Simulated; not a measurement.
Results of a calculation; reference values are marked as such.
Question: Coulomb parameter of the 6d shell of the bohrium ion Bh+ in the model configuration [Rn] 5f14 6d2.5 7s2 7p1.5, as a second difference U = [E(n + 0.5) + E(n - 0.5) - 2 E(n)] / (0.5)^2 with all orbitals relaxed. "Bare": the charge of the atom changes with n. "Screened": the 7p shell takes up the change at fixed total charge, which measures U(6d,6d) + U(7p,7p) - 2 U(6d,7p). Level of theory: scalar-relativistic Kohn-Sham, PBEsol, spin-unpolarised, spherical densities, finite nucleus; Fermi nuclear charge, rms radius 5.97 fm (estimated from 0.836 A^(1/3) + 0.57 fm) (a radial shooting solver on a logarithmic mesh with Libxc functionals). Estimate both.

Answer: U(bare) = 9.536 eV, U(screened by 7p) = 1.551 eV, against the Slater integral F0(6d,6d) = 12.696 eV with frozen orbitals.

Timing: 5 timed runs behind this took 0.21 to 0.28 s of wall time each (median 0.27 s), on one thread (processor not recorded).
